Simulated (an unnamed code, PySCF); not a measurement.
C4H11AlO2, singlet, at a GFN2-xTB geometry (such geometries of metal compounds can be far from the true shape). Base run: CASSCF(4,4)/STO-3G in PySCF.

Input for PySCF:
```python
from pyscf import gto, scf, mcscf
import numpy

mol = gto.Mole()
mol.atom = '''
    Al    0.133824   -0.102721    0.092238
    C    -1.630630   -0.775533    0.793237
    C    -2.851065   -0.086054    0.190151
    H    -1.639296   -0.661584    1.880512
    H    -1.687146   -1.852768    0.615415
    H    -2.878271   -0.221438   -0.888529
    H    -2.829411    0.982817    0.389305
    H    -3.772162   -0.493758    0.609576
    O     0.110561    1.100941   -1.039494
    C     0.075982    2.116838   -1.995196
    H    -0.399831    3.007733   -1.576447
    H     1.089098    2.375424   -2.314342
    H    -0.495824    1.789594   -2.867802
    O     1.479852   -0.826148    0.721461
    C     2.628845   -1.425793    1.238446
    H     3.515966   -1.075648    0.704554
    H     2.734370   -1.178039    2.297966
    H     2.560694   -2.512058    1.135141
'''
mol.basis = 'sto-3g'
mol.charge = 0
mol.spin = 0
mol.verbose = 4
mol.build()

mf = scf.RHF(mol)
mf.kernel()
mc = mcscf.CASSCF(mf, 4, 4)
mc.fix_spin_(ss=0.0)
mc.kernel()
occ = numpy.linalg.eigvalsh(mc.fcisolver.make_rdm1(mc.ci, mc.ncas, mc.nelecas))[::-1]
ss = mc.fcisolver.spin_square(mc.ci, mc.ncas, mc.nelecas)[0]
print('natural occupations', occ.round(4), ' <S^2>', round(ss, 4))
```

Programs used: unnamed code, PySCF; a row that names a program was run with it.

Each row names what was changed in the base input (with any setting that the change needs).

```
change                                                ΔE vs base (mEh)            natural occupations  <S^2> of the state
----------------------------------------------------  ----------------  -----------------------------  ------------------
base                                                             0.000            1.98 1.97 0.03 0.02                0.00
start = MP2 natural orbitals                                    -0.020            1.98 1.97 0.03 0.02                0.00
active space = 4 electrons, 3 orbitals                          16.361                 2.00 1.98 0.03                0.00
active space = 6 electrons, 6 orbitals                         -10.213  1.99 1.98 1.97 0.03 0.02 0.01                0.00
state_average = 2 states                                        28.195                              -                   -
active space = 2 electrons, 3 orbitals                          13.768                 1.98 0.02 0.00                0.00
active space = 2 electrons, 4 orbitals                          13.686            1.98 0.02 0.00 0.00                0.00
code = unnamed                                                    0.005                              -                   -
code = unnamed; correction = SC-NEVPT2, all electrons            -277.6                              -                   -
orbitals = fixed (CASCI); correction = SC-NEVPT2                -273.8            2.00 2.00 0.00 0.00                0.00
fix_spin_ = off                                                  0.000            1.98 1.97 0.03 0.02                0.00
```

Active orbitals are taken around the Fermi level unless the row says otherwise; CASSCF can end in different local minima, and two programs can end on different orbitals. State-averaged rows give the lowest state.

The unnamed code warned in this series: other orbitals give a lower active-space energy.
